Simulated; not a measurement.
Energy difference 12 R1 + R2 → 6 P1 + 4 P2, each structure at its B3LYP-D3(BJ)/def2-SVP stationary point, reached from a drawn start (curvature not checked).
R1: H2 (SMILES [H][H]), charge 0, multiplicity 1.
P1: H2O (SMILES O), charge 0, multiplicity 1.
R2: O6P4 (SMILES O1P2OP3OP1OP(O2)O3), charge 0, multiplicity 1.
P2: PH3 (SMILES P), charge 0, multiplicity 1.

P less R. No zero-point or thermal terms.

Correlated levels freeze the cores.

The values were computed with Gaussian orbitals. All values are computed, each at the level named.

Total energies in hartree:

```tsv
structure	PBE/def2-TZVPP	PBE0/def2-TZVPP	CCSD(T)/cc-pV(D+d)Z
R1	-1.166089	-1.168332	-1.163674
P1	-76.380213	-76.380639	-76.241267
R2	-1816.219839	-1816.307003	-1814.009778
P2	-342.983861	-343.016722	-342.644048
```

### Question
Work out the reaction energy at each level in kcal/mol (1 hartree = 627.50947 kcal/mol), and say how far PBE/def2-TZVPP lies from CCSD(T)/cc-pV(D+d)Z.

### Answer
- PBE/def2-TZVPP: 6 × (-76.380213) + 4 × (-342.983861) − (-1816.219839) − 12 × (-1.166089) = -0.003815 hartree = -2.39 kcal/mol
- PBE0/def2-TZVPP: 6 × (-76.380639) + 4 × (-343.016722) − (-1816.307003) − 12 × (-1.168332) = -0.023735 hartree = -14.89 kcal/mol
- CCSD(T)/cc-pV(D+d)Z: 6 × (-76.241267) + 4 × (-342.644048) − (-1814.009778) − 12 × (-1.163674) = -0.049928 hartree = -31.33 kcal/mol
PBE/def2-TZVPP less CCSD(T)/cc-pV(D+d)Z: 28.94 kcal/mol. CCSD(T)/cc-pV(D+d)Z is the level counted from, and no exact or measured value. Its double-zeta basis is far from complete for a correlated level, and over so many molecules the basis-set error can be as large as this difference, which therefore doesn't measure the error of PBE.
